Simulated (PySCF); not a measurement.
Isomers of C5H11NO. Theory: PBE0-D3(BJ)/def2-SVP geometry optimisation, gas phase (PySCF 2.14.0). Energies are electronic, without zero-point or thermal terms, for one conformer each. No frequencies were run at this level. Point groups hold within 0.08 Å.

Question: Order them by energy at this level, lowest first, and give relative energies in kcal/mol.
A. `[CH3:1][C:2]([CH3:3])([CH3:4])[C:5]([NH2:6])=[O:7]` with C2–C5–N6–H 180° and 0°
B. `[CH3:1][C:2]([CH3:3])([CH3:4])[NH:5][CH:6]=[O:7]` with C2–N5–C6–O7 0°
C. `[CH3:1][C:2](=[O:3])[NH:4][CH:5]([CH3:6])[CH3:7]` with C1–C2–N4–C5 179°, C2–N4–C5–C6 124°
D. `[CH3:1][CH2:2][CH2:3][CH2:4][C:5]([NH2:6])=[O:7]` with C1–C2–C3–C4 180°, C2–C3–C4–C5 179°, C3–C4–C5–N6 177°, C4–C5–N6–H 0° and 179°
E. `[CH3:1][N:2]1[CH2:3][CH2:4][O:5][CH2:6][CH2:7]1` with C1–N2–C3–C4 177°, N2–C3–C4–O5 56°, C3–C4–O5–C6 -58°, C4–O5–C6–C7 58°
F. `[CH3:1][CH2:2][C:3](=[O:4])[N:5]([CH3:6])[CH3:7]` with C1–C2–C3–O4 -1°
G. `[CH3:1][NH:2][C:3](=[O:4])[CH:5]([CH3:6])[CH3:7]` with C1–N2–C3–O4 0°, N2–C3–C5–C6 116°
H. `[CH3:1][CH2:2][CH2:3][C:4](=[O:5])[NH:6][CH3:7]` with C1–C2–C3–C4 180°, C2–C3–C4–O5 0°, C3–C4–N6–C7 180° (N-methylbutanamide)
I. `[CH3:1][CH2:2][CH2:3][CH2:4][NH:5][CH:6]=[O:7]` with C1–C2–C3–C4 179°, C2–C3–C4–N5 62°, C3–C4–N5–C6 104°, C4–N5–C6–O7 1°

Answer: A (0.0), D (1.2), C (1.7), G (3.8), H (4.8), B (6.2), I (9.1), F (10.9), E (32.5).

As drawn, the lowest has a C=O bond, an N–H bond and a C(=O)–N unit, which the highest lacks. Neighbours under 2.5 kcal/mol apart (CC(C)(C)C(N)=O and CCCCC(N)=O; CCCCC(N)=O and CC(=O)NC(C)C; CC(=O)NC(C)C and CNC(=O)C(C)C; CNC(=O)C(C)C and CCCC(=O)NC; others) can change places with a better method, another conformer or zero-point energy.

```
        SMILES      E (Eh)  E rel (kcal/mol)  dipole (D)  point group      A, B, C (MHz)
CC(C)(C)C(N)=O  -326.55409               0.0        3.54            –   3284, 2368, 1975
    CCCCC(N)=O  -326.55224               1.2        3.62      near Cs  7824, 1061, 956.2
  CC(=O)NC(C)C  -326.55143               1.7        3.58      near Cs   4655, 1481, 1440
  CNC(=O)C(C)C  -326.54805               3.8        3.50      near Cs   4735, 1578, 1544
    CCCC(=O)NC  -326.54650               4.8        3.48           Cs   8210, 1170, 1051
  CC(C)(C)NC=O  -326.54424               6.2        3.68            –   4109, 1933, 1849
      CCCCNC=O  -326.53956               9.1        3.78           C1   6767, 1070, 1062
  CCC(=O)N(C)C  -326.53672              10.9        3.67      near Cs   4657, 1859, 1375
     CN1CCOCC1  -326.50230              32.5        1.30           Cs   4869, 2361, 1730
```

Run times: 9 timed runs behind this (PBE0-D3(BJ)/def2-SVP geometry optimisation; inputs of 18 atoms) needed 40 s to 2.5 min of wall time each (median 50 s), on one thread of Arm Neoverse V1 or Intel Xeon Platinum 8488C (where recorded). Some hosts were shared, so the times are rough.
